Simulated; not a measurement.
Geometry optimisation, DFT PBE, scalar-relativistic, plane waves, PAW.

The input (input.yaml):

```yaml
accuracy: low
crystal:
  lattice:
    - [0.0, 5.43, 5.43]
    - [5.43, 0.0, 5.43]
    - [5.43, 5.43, 0.0]
  atoms:
    - { symbol: Si, position: [0.0, 0.0, 0.0] }
    - { symbol: Si, position: [0.125, 0.125, 0.125] }
    - { symbol: Si, position: [0.0, 0.0, 0.5] }
    - { symbol: Si, position: [0.125, 0.125, 0.625] }
    - { symbol: Si, position: [0.0, 0.5, 0.0] }
    - { symbol: Si, position: [0.125, 0.625, 0.125] }
    - { symbol: Si, position: [0.0, 0.5, 0.5] }
    - { symbol: Si, position: [0.125, 0.625, 0.625] }
    - { symbol: Si, position: [0.5, 0.0, 0.0] }
    - { symbol: Si, position: [0.625, 0.125, 0.125] }
    - { symbol: Si, position: [0.5, 0.0, 0.5] }
    - { symbol: Si, position: [0.625, 0.125, 0.625] }
    - { symbol: Si, position: [0.5, 0.5, 0.0] }
    - { symbol: Si, position: [0.625, 0.625, 0.125] }
    - { symbol: Si, position: [0.5, 0.5, 0.5] }
    - { symbol: Si, position: [0.625, 0.625, 0.625] }
    - { symbol: F, position: [0.3624845, 0.8696523, 0.8855606], spin: 1.0 }
magnetization:
  spin_polarized: true
basis:
  ecutwfc: 420.0
kpoints:
  mp_grid: { grid: [2, 2, 2] }
hamiltonian:
  xc: pbe
  pseudopotentials: { kind: paw, paw: { folder: soft_1 } }
scf:
  occupations: { method: fermi_dirac, width: 0.05 }
  lower_state_search: "off"
relax:
  f_tol: 0.08
  max_steps: 25
  adjacent_minimum: "off"
```

Launched with:

```bash
$ dft run input.yaml --threads 1 --pin off --max-ram 3072MiB --backend cpu --events-out ev --progress --plain --runs-dir out
```

Task: Where does it end, and by what steps?

Result: It converged. The threshold is loose, so the end isn't yet a minimum. The force dipped under the threshold on the way, but the program's further checks kept it going. Limits of this set-up: coarse k mesh, a small cell, in which the defect meets its images, low accuracy level. After 8 steps the energy has fallen by 0.070 eV; Si1 moved furthest, 0.24 Å. Joined: Si1–F17 (2.27 → 1.87 Å).

```csv
step,energy less start (eV),largest force component (eV/Å),accepted
0,0.0000,0.405,yes
1,-0.0247,0.110,yes
2,-0.0268,0.037,yes
3,-0.0273,0.040,yes
4,-0.0338,0.081,yes
5,0.0142,0.595,no
6,-0.0545,0.140,yes
7,-0.0704,0.070,yes
8,-0.0704,0.070,yes
```

```xyz
17
Lattice="0.0000 5.4300 5.4300 5.4300 0.0000 5.4300 5.4300 5.4300 0.0000" Properties=species:S:1:pos:R:3
Si -0.140 0.141 0.141
Si 1.428 1.385 1.382
Si 2.741 2.690 -0.022
Si 4.045 4.004 1.382
Si 2.741 -0.019 2.682
Si 4.051 1.379 3.985
Si 5.449 2.691 2.681
Si 6.797 4.064 4.060
Si 0.040 2.758 2.750
Si 1.272 4.158 4.164
Si 2.672 5.390 2.752
Si 4.086 6.776 4.049
Si 2.690 2.741 5.393
Si 4.088 4.061 6.767
Si 5.432 5.429 5.418
Si 6.801 6.774 6.766
F 9.636 6.656 6.641
```

Run time: 2.5 min on 1 thread of Arm Neoverse V1, on a shared host, peak memory 0.67 GiB.
